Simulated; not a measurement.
Ionisation ladder of californium, from Cf88+ to Cf97+. Each ion is in the ground configuration listed by NIST, and IE = E(next ion) - E(this ion), with E = 0 for the bare nucleus. All-electron calculation, scalar-relativistic Kohn-Sham, PBEsol, spin-polarised, spherical densities, finite nucleus; open shells are filled with parallel spins first (spin-orbit coupling, left out, can overturn this in heavy ions); Fermi nuclear charge, rms radius 5.84 fm (estimated from 0.836 A^(1/3) + 0.57 fm). Program: a radial shooting solver on a logarithmic mesh with Libxc functionals.

| species | configuration | E (hartree) | IE, Delta-SCF (eV) | -e(HOMO) (eV) | HOMO | IE, NIST (eV) | kind | error (eV) |
|---|---|---|---|---|---|---|---|---|
| Cf88+ | [Ne] | -20982.4944 | 30373 | 30157 | 2p | 29000 | theory | +1372.6 |
| Cf89+ | [He] 2s2 2p5 | -19866.3226 | 30838 | 30625 | 2p down | 29500 | theory | +1338.3 |
| Cf90+ | [He] 2s2 2p4 | -18733.0362 | 31295 | 31086 | 2p down | 30000 | theory | +1294.6 |
| Cf91+ | [He] 2s2 2p3 | -17582.9793 | 31911 | 31686 | 2p up | 30500 | theory | +1410.9 |
| Cf92+ | [He] 2s2 2p2 | -16410.2748 | 32388 | 32164 | 2p up | 36500 | theory | -4112.5 |
| Cf93+ | [He] 2s2 2p1 | -15220.0549 | 32854 | 32636 | 2p up | 37100 | theory | -4245.5 |
| Cf94+ | [He] 2s2 | -14012.6745 | 38052 | 37869 | 2s | 37900 | theory | +152.2 |
| Cf95+ | [He] 2s1 | -12614.2820 | 38553 | 38363 | 2s up | 38444 | theory | +109.7 |
| Cf96+ | [He] | -11197.4774 | 151283 | 150512 | 1s | 150593 | theory | +690.1 |
| Cf97+ | 1s1 | -5637.9262 | 153416 | 152638 | 1s up | 153124 | theory | +291.8 |

Reference values: NIST Atomic Spectra Database (exp. = measured, semi-emp. = semi-empirical, theory = theoretical value adopted there). Errors are taken from the NIST values before rounding. The ionisation energy per charge of the ion left behind rises most, in proportion, at Cf96+ ([He]), from 401.60 to 1559.6 eV. Open shells are spherical and high-spin; term and fine-structure splittings are not resolved. Spin-orbit splitting is averaged out at the scalar-relativistic level.

Cost: 10 timed runs behind this took 0.02 to 0.08 s of wall time each (median 0.06 s), on one thread (processor not recorded).
